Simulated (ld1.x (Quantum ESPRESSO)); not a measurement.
## PBE TM dataset for bismuth, scalar-relativistic all-electron reference.

- Element: bismuth
- Generator: ld1.x (Quantum ESPRESSO) 7.5
- Type: norm-conserving Troullier–Martins (Kleinman–Bylander form)
- Functional: PBE
- Relativity: scalar-relativistic
- Frozen core: [Xe] 4f14 5d10
- Valence charge: 5
- Reference configuration: 6s1 6p4
- Partial waves: 6s (bound): rc 1.55 bohr; 6p (bound): rc 2.50 bohr; 6d channel at 0.25 Ry: rc 2.40 bohr
- Local potential: all-electron potential smoothed inside 1.30 bohr (lloc = -2)
- Core correction: a·sin(br)/r model core inside 1.25 bohr

All-electron outer shells of the reference configuration (PBE, scalar-relativistic, ld1.x):

```
shell  level (eV)  outermost node (bohr)  outermost maximum (bohr)
   5p      -97.60                   0.48                      0.86
   5d      -28.70                   0.51                      1.03
   6s      -15.50                   0.98                      1.86
   6p       -5.24                   1.14                      2.41
```

Question: Does the generator finish with these settings?

Answer: Yes, a potential is produced and its reference levels are reproduced.

Question: Estimate the cutoffs (Ry, on a coarse ladder) from which the occupation-weighted sum of valence levels, in a spherical-Bessel basis at the reference potential, stays within 10 and 1 mRy of its value at 400 Ry.

Answer: 35 Ry and 90 Ry.

Question: Does the potential have ghost states?

Answer: Ghost states, extra bound levels that the all-electron valence spectrum of the same l lacks: s at -64.9 eV, p at -10.3 eV. A true bound ghost makes a file unfit for plane-wave use. The logarithmic derivative shows an extra or strongly shifted pseudo pole above the reference energy (d near 0.57 Ry).

Question: Which valence shell sets the plane-wave cutoff?

Answer: 6s: its level needs 90 Ry to come within 1 mRy, against 15 Ry for 6p.

Its largest configuration-test error is -171 meV (6s2 6p0). 4 of 7 tests not solved or not reliable. Not counted: 6s2 6p3 (solver errors, printed error -128 eV); 6s0 6p5 (solver errors, printed error -100 eV); 6s1 6p3 (solver errors, printed error -71.6 eV); 1 more.

Timing: the run behind this took 3.2 s of wall time on one thread (processor not recorded).
